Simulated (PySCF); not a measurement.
# Gas-phase XPS of B(THF)H3, computed

B(THF)H3, C4H11BO.
Geometry (PBE0-D3(BJ)/def2-SVP, Å), atoms numbered from 1 in this order:
```
atom  x, y, z in Å
B1     0.4771    0.5009   -2.1073
O2     0.3178    0.4875   -0.4987
C3     1.0507   -0.5081    0.2331
C4     0.3844   -0.5084    1.5911
C5    -1.0827   -0.3113    1.2151
C6    -1.0114    0.6564    0.0435
H7     2.1061   -0.2085    0.2236
H8     0.9440   -1.4729   -0.2909
H9     0.5698   -1.4373    2.1480
H10    0.7512    0.3335    2.1994
H11   -1.5204   -1.2686    0.8923
H12   -1.6969    0.0779    2.0388
H13   -1.7309    0.4433   -0.7582
H14   -1.1032    1.7110    0.3416
H15    1.6853    0.4782   -2.2822
H16   -0.0632    1.5410   -2.4493
H17   -0.1065   -0.5149   -2.4796
```

Level of theory: delta-SCF UKS SCAN, pcX-2 on the ionised atom, pcseg-1 elsewhere, spin-free X2C in PySCF 2.14.0. Binding energies are ΔSCF values: E(core-ionised, relaxed orbitals) − E(ground state) at a fixed geometry, referred to the vacuum level.

Question: Give the core binding energies atom by atom.

Answer: 
```json
{"atom(s)": "B1", "environment": "boron bonded to O and 3 H", "level": "B 1s", "binding energy (eV)": "194.14", "above the level's lowest (eV)": "0.00", "count": "1"}
{"atom(s)": "C4/C5", "environment": "carbon bonded to 2 C and 2 H", "level": "C 1s", "binding energy (eV)": "291.60", "above the level's lowest (eV)": "0.00", "count": "2"}
{"atom(s)": "C3/C6", "environment": "carbon bonded to C, O and 2 H", "level": "C 1s", "binding energy (eV)": "292.83", "above the level's lowest (eV)": "+1.23", "count": "2"}
{"atom(s)": "O2", "environment": "oxygen bonded to B and 2 C", "level": "O 1s", "binding energy (eV)": "540.01", "above the level's lowest (eV)": "0.00", "count": "1"}
```

Lowest listed C 1s: C4/C5, bonded to 2 C and 2 H. Highest, 1.23 eV above it: C3/C6, bonded to O, C and 2 H.

Question: What is the longest wavelength that can ionise C 1s of C4/C5 vertically?

Answer: λ = hc/E = 12398.42 eV Å / 291.60 eV = 42.519 Å.

Question: Express the binding energy of C 1s of C4/C5 in atomic units and per mole.

Answer: 291.60 eV = 10.7161 Eh = 28135 kJ/mol.

One atom of each set of topologically equivalent atoms was ionised and stands for the set; in this conformer not all members are related by symmetry, and their own values weren't computed. The structure is a single PBE0-D3(BJ)/def2-SVP conformer in the gas phase; no vibrational or solvent corrections.

Hardware: AMD EPYC, one thread, shared host. Cost: 84 s of wall time, 0.67 GiB resident at most.
